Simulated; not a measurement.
The numbers below are computed, except where a source is named.
All-electron atom: Cm45+ in [Kr] 4d10 4f5. Level of theory: scalar-relativistic Kohn-Sham, exchange-only LDA, spin-unpolarised, spherical densities, finite nucleus; Fermi nuclear charge, rms radius 5.8153 fm (a radial shooting solver on a logarithmic mesh with Libxc functionals).

Unscreened Slater integrals over Kohn-Sham orbitals (eV). Empty in this configuration: 5s.

integral    value
F0(4f,4f)  85.645
F2(4f,4f)  45.843
F4(4f,4f)  30.042
F6(4f,4f)  22.023
F0(4f,4d)  81.393
F2(4f,4d)  40.531
F4(4f,4d)  26.309
G1(4f,4d)  41.252
G3(4f,4d)  28.578
G5(4f,4d)  21.033
F0(4f,4p)  81.701
F2(4f,4p)  41.225
G2(4f,4p)  32.582
G4(4f,4p)  23.957
F0(4f,4s)  84.669
G3(4f,4s)  30.243
F0(4f,5s)  56.751
G3(4f,5s)  6.0863
F0(4d,4d)  79.103
F2(4d,4d)  40.281
F4(4d,4d)  27.394
F0(4d,4p)  79.289
F2(4d,4p)  40.583
G1(4d,4p)  50.658
G3(4d,4p)  32.368
F0(4d,4s)  81.735
G2(4d,4s)  40.687
F0(4d,5s)  55.955
G2(4d,5s)  6.7659
F0(4p,4p)  79.690
F2(4p,4p)  41.436
F0(4p,4s)  82.110
G1(4p,4s)  54.764
F0(4p,5s)  56.055
G1(4p,5s)  5.8729
F0(4s,4s)  84.888
F0(4s,5s)  56.822
G0(4s,5s)  4.2309
F0(5s,5s)  47.341

Derived for the open shells (J is the average intra-shell exchange parameter used in DFT+U). 4f: F4/F2 = 0.655, F6/F2 = 0.480, J = (286 F2 + 195 F4 + 250 F6)/6435 = 3.803 eV.

Run time: the calculation behind this took 0.18 s (wall time) on one thread (processor not recorded).
